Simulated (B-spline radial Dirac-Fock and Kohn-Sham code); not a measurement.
**Photoemission from Db⁵⁺ at 4000 eV, detector at θ = 60°, φ = 180°**

System: Db⁵⁺, configuration [Rn] 5f14 (predicted ground configuration). Level of theory: Dirac-Hartree-Slater photoionisation with a Latter tail; cross sections with all multipoles, angular parameters from the dipole term and its interference with E2; a radial atomic solver. Thresholds are orbital energies of the model. For linearly polarised light dσ/dΩ = σ/(4π) [1 + β P₂(cos θ) + (δ + γ cos²θ) sin θ cos φ], with θ from the polarisation vector and φ the angle between the beam and the projection of the electron momentum on the plane normal to the polarisation. The dipole factor is 1 + βP₂ and the non-dipole term is the rest of the bracket. Open shells are filled statistically over j.

Input file task.json (cfg lists n, l and occupation; rrms is the nuclear radius in fm):

```json
{"items": [{
  "Z": 105,
  "q": 5,
  "cfg": [[1, 0, 2], [2, 0, 2], [2, 1, 6], [3, 0, 2], [3, 1, 6], [3, 2, 10], [4, 0, 2], [4, 1, 6], [4, 2, 10], [4, 3, 14], [5, 0, 2], [5, 1, 6], [5, 2, 10], [5, 3, 14], [6, 0, 2], [6, 1, 6]],
  "A": 268,
  "rrms": 5.9599,
  "do": "xps",
  "hv": [55.1, 80, 126.0, 150, 181.0, 200, 225.0, 231.0, 263.0, 339.0, 350.0, 394.0, 448.0, 953.0, 1330.0, 2100.0, 2160.0, 4000, 4020.0, 5000.0, 5100.0, 5414.7, 6350.0, 7890.0, 8320.0, 9251.7, 12000, 15000]
}]}
```

Run with: `python xray2_run.py task.json out`

```tsv
subshell	threshold (eV)	σ (kb)	β	γ	δ	dipole factor	non-dipole term	dσ/dΩ (kb/sr)
4s	2381.2	7.74	1.27	1.17	0.004	0.841	-0.257	0.360
4p1/2	2174.5	8.31	1.32	0.96	-0.004	0.836	-0.204	0.418
4p3/2	1665.9	31.7	1.30	0.26	-0.002	0.838	-0.054	1.98
4d3/2	1338.4	41.0	1.14	-0.08	0.020	0.857	-0.001	2.80
4d5/2	1250.5	56.9	1.33	-0.06	0.018	0.834	-0.003	3.76
4f5/2	817.8	34.2	1.09	0.43	0.131	0.864	-0.207	1.79
4f7/2	792.5	41.9	1.07	0.47	0.131	0.866	-0.217	2.17
5s	619.4	2.72	1.40	0.82	-0.004	0.825	-0.175	0.140
5p1/2	530.1	2.90	1.59	0.50	-0.030	0.801	-0.082	0.166
5p3/2	391.7	9.00	1.47	0.10	-0.009	0.816	-0.013	0.575
5d3/2	260.1	9.23	1.31	-0.03	0.026	0.836	-0.015	0.603
5d5/2	239.7	12.5	1.43	0.02	0.021	0.821	-0.023	0.793
5f5/2	89.35	4.77	1.13	0.52	0.122	0.858	-0.217	0.243
5f7/2	85.70	5.74	1.10	0.56	0.123	0.862	-0.227	0.290
6s	145.5	0.635	1.44	0.75	-0.005	0.820	-0.159	0.0334
6p1/2	116.1	0.597	1.63	0.41	-0.030	0.796	-0.064	0.0348
6p3/2	90.66	1.60	1.50	0.07	-0.009	0.812	-0.008	0.102
```

Values without a named source are computed, but for edge energies of neutral atoms, which are taken from tables.
